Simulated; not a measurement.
`[F][AlH][SiH2][SiH2][AlH2]` + HBr → `[F][AlH][Br]` + `[AlH2][SiH2][SiH3]` at 500 K and 1 bar (cleavage of the Al–Si bond).

Calculated with an electronic-structure code (gas phase, PBE0-D4/def2-TZVP geometries, no zero-point term in ΔE). CBS: MP2 limit from def2 TZ/QZ plus the TZ coupled-cluster correction, frozen cores. For Br outer-core shells are correlated without core-valence functions, which leaves a few kJ/mol of doubt a bond. Scalar relativity is left out up to krypton. One conformer a species, not always the lowest. Close contacts that the SMILES don't draw, and that count in the energies: Al···F 1.96 Å in `[F][AlH][SiH2][SiH2][AlH2]`.

```csv
species,CCSD(T)/CBS energy (Eh),H − E (kJ/mol),S (J/(mol·K))
`[F][AlH][SiH2][SiH2][AlH2]`,-1166.25870,216.9,496.7
HBr,-2573.91920,30.5,213.7
`[F][AlH][Br]`,-2915.86674,53.8,327.2
`[AlH2][SiH2][SiH3]`,-824.34741,193.2,429.4
```

H − E and S are ideal-gas, rigid-rotor, harmonic terms from PBE0-D4/def2-TZVP, for one conformer and one mirror image of each species. 1 Eh = 2625.50 kJ/mol, R = 8.31446 J/(mol·K).

Question: By hand: ΔE, ΔH, ΔS and ΔG.

Answer: ΔE = (-2915.86674) + (-824.34741) − (-1166.25870) − (-2573.91920) = -0.03625 Eh = -95.2 kJ/mol. Δ(H − E) = 53.8 + 193.2 − 216.9 − 30.5 = -0.4, so ΔH = -95.6 kJ/mol. ΔS = 327.2 + 429.4 − 496.7 − 213.7 = 46.2 J/(mol·K). ΔG = -95.6 − 500 × (46.2)/1000 = -118.7 kJ/mol.

Question: By hand: the equilibrium constant, and the temperature at which ΔG would vanish if ΔH and ΔS stayed fixed.

Answer: log₁₀ K = −ΔG/(RT ln 10) = 12.4. ΔH and −TΔS have one sign here, so there is no such temperature.

ΔH outweighs TΔS. A doubt of 5 kJ/mol in ΔE shifts log₁₀ K by 0.5 here. Other conformers and mirror images would add mixing entropy, several J/(mol·K) or more a flexible species. Modes under 60 cm⁻¹, often nearly free rotors, make the harmonic entropy too high. These are equilibria of isolated gas molecules and say nothing of rates. Largest T1 diagnostic: 0.014 (customary marks: 0.02 for closed shells, 0.045 for open ones).

Wall times of runs on species here (2 to 12 atoms): PBE0-D4/def2-TZVP relaxation (4 runs), 2.5 to 59 s each; PBE0-D4/def2-TZVP vibrational analysis (4 runs), 3.5 s to 3.9 min each. They ran on 2 to 4 threads of various AMD EPYC, Arm Neoverse and Intel Xeon processors (where recorded). Some hosts were shared, and the program was a development build.
